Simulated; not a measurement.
C4H11BO⁺, that is BMe2(OEt) with one electron fewer. Total charge 1; doublet. Geometry r2SCAN-D4/def2-SVP, that of the neutral singlet; atoms count from 1.

```xyz
17

B     0.2301   -0.8914    0.2948
C     0.0583   -2.0715    1.3232
H     0.5317   -2.9930    0.9398
H    -0.9924   -2.2873    1.5673
H     0.5953   -1.8382    2.2607
C     1.6529   -0.4608   -0.2562
H     1.8234    0.6284   -0.2020
H     1.7467   -0.7295   -1.3254
H     2.4774   -0.9614    0.2739
O    -0.9168   -0.2737   -0.1108
C    -0.9545    0.8254   -1.0103
C    -1.0643    2.1350   -0.2548
H    -0.0666    0.8259   -1.6673
H    -1.8392    0.6809   -1.6533
H    -1.1656    2.9800   -0.9538
H    -1.9441    2.1234    0.4066
H    -0.1723    2.3078    0.3677
```

Question: Estimate the Mulliken populations from the PBE0/def2-TZVP orbitals of the program.

Answer: 
```json
{"atom": "B1", "charge (e)": "0.25", "spin (α − β)": "0.07"}
{"atom": "C2", "charge (e)": "-0.39", "spin (α − β)": "0.20"}
{"atom": "H3", "charge (e)": "0.20", "spin (α − β)": "-0.01"}
{"atom": "H4", "charge (e)": "0.21", "spin (α − β)": "0.02"}
{"atom": "H5", "charge (e)": "0.21", "spin (α − β)": "0.00"}
{"atom": "C6", "charge (e)": "-0.45", "spin (α − β)": "0.26"}
{"atom": "H7", "charge (e)": "0.21", "spin (α − β)": "0.01"}
{"atom": "H8", "charge (e)": "0.23", "spin (α − β)": "0.01"}
{"atom": "H9", "charge (e)": "0.21", "spin (α − β)": "-0.01"}
{"atom": "O10", "charge (e)": "-0.07", "spin (α − β)": "0.32"}
{"atom": "C11", "charge (e)": "-0.10", "spin (α − β)": "0.03"}
{"atom": "C12", "charge (e)": "-0.36", "spin (α − β)": "0.01"}
{"atom": "H13", "charge (e)": "0.17", "spin (α − β)": "0.05"}
{"atom": "H14", "charge (e)": "0.19", "spin (α − β)": "0.02"}
{"atom": "H15", "charge (e)": "0.18", "spin (α − β)": "0.00"}
{"atom": "H16", "charge (e)": "0.17", "spin (α − β)": "0.01"}
{"atom": "H17", "charge (e)": "0.14", "spin (α − β)": "0.00"}
```
Mulliken values and Mayer orders depend strongly on the basis.

Question: Where does the spin sit?

Answer: Summed by element: B 0.07, C 0.50, H 0.11, O 0.32, of 1 unpaired in all. Largest on single atoms: O10 0.32, C6 0.26, C2 0.20.

Question: And the Mayer bond orders between bonded heavy atoms (over 0.3)?

Answer: B1–C2 0.95 (1.57 Å); B1–C6 0.89 (1.59 Å); B1–O10 1.40 (1.36 Å); O10–C11 0.85 (1.42 Å); C11–C12 1.06 (1.52 Å).
